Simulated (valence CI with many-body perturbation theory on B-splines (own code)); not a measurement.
E1 transitions of Db⁹⁹⁺

Calculated by valence CI with perturbative core correlation (CI+MBPT): four valence electrons over a frozen Dirac-Fock core [He], a basis of 11 s, 11 p, 10 d, 8 f, 5 g, 2 h functions for each j, with the one-electron correlation potential Σ1 (screened to all orders), the two-electron term Σ2, the three-electron term Σ3, Breit, model QED; selected single and double excitations, second order for the rest (own B-spline code, finite nucleus).

No measured spectrum was set against this ion. As an estimate, large intervals hold to a few tenths of a per cent, small ones and those within an open d or f shell to about a per cent. Among the levels kept, up to 1400 cm⁻¹ of a level comes from second order outside the variational space, and about a tenth of that is noise between levels of different J, which matters for small intervals.

Lines 201 to 250 of 600 in falling wavelength, among levels below 2722.2 Ry, chosen from the strongest by gf and those to the six lowest levels. Wavelengths and rates use the calculated energies. Electric multipoles are in the length gauge, E1 and E2 with the static RPA response of the core. Weak lines are less certain than strong ones. Lines between different terms over intervals too small for the method are left out, as are lines whose strength nearly cancels.

Levels are named by their leading jj configuration (3d3/2^4 stands for four electrons in 3d with j = 3/2), which in mixed levels can hold well under half, so a name can repeat and another be missing. Letters in brackets count levels of one name in rising energy.

```csv
λ vac (nm),Upper,Lower,A (s⁻¹),S (a.u.) with core polarisation,S without
0.2071,(2s^2 2p1/2 4p1/2) J=0,(2s^2 2p1/2 3d3/2) J=1,1.45e+14,6.34e-04,6.34e-04
0.2065,(2s 2p1/2^2 4s) J=1,(2s 2p1/2^2 3p3/2) J=1,6.69e+13,8.73e-04,8.73e-04
0.2060,(2s 2p1/2^2 4s) J=1,(2s 2p1/2^2 3p3/2) J=2,3.29e+14,4.26e-03,4.26e-03
0.2060,(2s^2 2p1/2 4s) J=0,(2s^2 2p1/2 3p3/2) J=1,4.03e+14,1.74e-03,1.74e-03
0.2059,(2s^2 2p1/2 4s) J=1,(2s^2 2p1/2 3p3/2) J=1,6.69e+13,8.65e-04,8.65e-04
0.2058,(2s^2 2p1/2 4s) J=1,(2s^2 2p1/2 3p3/2) J=2,3.37e+14,4.35e-03,4.35e-03
0.2058,(2s 2p1/2^2 4s) J=0,(2s 2p1/2^2 3p3/2) J=1,4.05e+14,1.74e-03,1.74e-03
0.1931,(2s 2p1/2^2 4p3/2) J=1,(2s 2p1/2^2 3d5/2) J=2,5.84e+13,6.22e-04,6.22e-04
0.1927,(2s^2 2p1/2 4p3/2) J=1,(2s^2 2p1/2 3d5/2) J=2,5.82e+13,6.16e-04,6.16e-04
0.1926,(2s^2 2p1/2 4p3/2) J=2,(2s^2 2p1/2 3d5/2) J=3,5.41e+13,9.55e-04,9.55e-04
0.1925,(2s 2p1/2^2 4p3/2) J=2,(2s 2p1/2^2 3d5/2) J=3,5.27e+13,9.27e-04,9.27e-04
0.1852,(2s 2p1/2^2 4f5/2) J=2,(2s 2p1/2^2 3d5/2) J=2,7.75e+13,1.22e-03,1.22e-03
0.1847,(2s^2 2p1/2 4f5/2) J=3,(2s^2 2p1/2 3d5/2) J=3,8.38e+13,1.82e-03,1.82e-03
0.1847,(2s^2 2p1/2 4f5/2) J=2,(2s^2 2p1/2 3d5/2) J=2,8.08e+13,1.26e-03,1.26e-03
0.1846,(2s 2p1/2^2 4f5/2) J=3,(2s 2p1/2^2 3d5/2) J=3,8.52e+13,1.85e-03,1.85e-03
0.1825,(2s 2p1/2^2 4f7/2) J=3,(2s 2p1/2^2 3d5/2) J=2,1.30e+15,2.73e-02,2.73e-02
0.1820,(2s^2 2p1/2 4f7/2) J=3,(2s^2 2p1/2 3d5/2) J=2,1.27e+15,2.64e-02,2.64e-02
0.1820,(2s^2 2p1/2 4f7/2) J=4,(2s^2 2p1/2 3d5/2) J=3,1.35e+15,3.62e-02,3.62e-02
0.1820,(2s^2 2p1/2 4f7/2) J=3,(2s^2 2p1/2 3d5/2) J=3,6.52e+13,1.36e-03,1.36e-03
0.1820,(2s 2p1/2^2 4f7/2) J=4,(2s 2p1/2^2 3d5/2) J=3,1.36e+15,3.64e-02,3.64e-02
0.1819,(2s 2p1/2^2 4f7/2) J=3,(2s 2p1/2^2 3d5/2) J=3,6.68e+13,1.39e-03,1.39e-03
0.1791,(2s^2 2p1/2 4f7/2) J=3,(2s 2p1/2^2 3p3/2) J=2,2.74e+13,5.43e-04,5.43e-04
0.1752,(2s 2p1/2^2 4d3/2) J=1,(2s 2p1/2^2 3p3/2) J=1,1.06e+14,8.43e-04,8.43e-04
0.1748,(2s 2p1/2^2 4d3/2) J=2,(2s 2p1/2^2 3p3/2) J=2,1.16e+14,1.53e-03,1.53e-03
0.1747,(2s^2 2p1/2 4d3/2) J=2,(2s^2 2p1/2 3p3/2) J=2,1.14e+14,1.50e-03,1.50e-03
0.1745,(2s^2 2p1/2 4d3/2) J=1,(2s^2 2p1/2 3p3/2) J=1,1.05e+14,8.27e-04,8.27e-04
0.1722,(2s 2p1/2^2 4d5/2) J=3,(2s^2 2p1/2 3d5/2) J=2,1.50e+13,2.65e-04,2.65e-04
0.1720,(2s^2 2p1/2 4f5/2) J=2,(2s^2 2p1/2 3d3/2) J=1,1.21e+15,1.52e-02,1.52e-02
0.1717,(2s 2p1/2^2 4f5/2) J=3,(2s 2p1/2^2 3d3/2) J=2,1.35e+15,2.36e-02,2.36e-02
0.1717,(2s 2p1/2^2 4f5/2) J=2,(2s 2p1/2^2 3d3/2) J=2,1.47e+14,1.83e-03,1.83e-03
0.1716,(2s 2p1/2^2 4f5/2) J=2,(2s 2p1/2^2 3d3/2) J=1,1.24e+15,1.54e-02,1.54e-02
0.1713,(2s^2 2p1/2 4f5/2) J=3,(2s^2 2p1/2 3d3/2) J=2,1.35e+15,2.35e-02,2.35e-02
0.1713,(2s^2 2p1/2 4f5/2) J=2,(2s^2 2p1/2 3d3/2) J=2,1.36e+14,1.69e-03,1.69e-03
0.1705,(2s^2 2p3/2^2) J=2,(2s 2p1/2^2 2p3/2) J=1,2.05e+12,2.51e-05,2.51e-05
0.1697,(2s 2p1/2^2 4d5/2) J=2,(2s 2p1/2^2 3p3/2) J=1,6.14e+14,7.41e-03,7.41e-03
0.1696,(2s 2p1/2^2 4d5/2) J=3,(2s 2p1/2^2 3p3/2) J=2,6.71e+14,1.13e-02,1.13e-02
0.1695,(2s^2 2p1/2 4d5/2) J=2,(2s^2 2p1/2 3p3/2) J=1,6.15e+14,7.38e-03,7.38e-03
0.1694,(2s^2 2p1/2 4d5/2) J=2,(2s^2 2p1/2 3p3/2) J=2,6.88e+13,8.26e-04,8.26e-04
0.1694,(2s 2p1/2^2 4d5/2) J=2,(2s 2p1/2^2 3p3/2) J=2,6.37e+13,7.64e-04,7.64e-04
0.1694,(2s^2 2p1/2 4d5/2) J=3,(2s^2 2p1/2 3p3/2) J=2,6.85e+14,1.15e-02,1.15e-02
0.1680,(2s^2 2p3/2^2) J=0,(2s 2p1/2^2 2p3/2) J=1,4.39e+12,1.03e-05,1.03e-05
0.1671,(2s^2 2p3/2^2) J=2,(2s 2p1/2^2 2p3/2) J=2,2.17e+12,2.50e-05,2.50e-05
0.1496,(2s^2 2p1/2 4s) J=1,(2s^2 2p1/2 3p1/2) J=0,4.08e+13,2.02e-04,2.02e-04
0.1483,(2s 2p1/2^2 4s) J=1,(2s 2p1/2^2 3p1/2) J=0,4.41e+13,2.13e-04,2.13e-04
0.1483,(2s 2p1/2 2p3/2^2) J=2 [a],(2s^2 2p1/2 2p3/2) J=2,2.12e+12,1.71e-05,1.71e-05
0.1482,(2s 2p1/2^2 4s) J=1,(2s 2p1/2^2 3p1/2) J=1,7.67e+13,3.70e-04,3.70e-04
0.1481,(2s 2p1/2 2p3/2^2) J=2 [a],(2s^2 2p1/2 2p3/2) J=1,1.36e+14,1.09e-03,1.09e-03
0.1478,(2s^2 2p1/2 4s) J=0,(2s^2 2p1/2 3p1/2) J=1,1.40e+14,2.23e-04,2.23e-04
0.1478,(2s^2 2p1/2 4s) J=1,(2s^2 2p1/2 3p1/2) J=1,9.30e+13,4.44e-04,4.44e-04
0.1475,(2s 2p1/2 2p3/2^2) J=3,(2s^2 2p1/2 2p3/2) J=2,1.32e+14,1.47e-03,1.47e-03
```

Timing: the run behind this needed 2.8 min of wall time on one thread of Arm Neoverse N1. The host was shared with other jobs, which can slow a run.
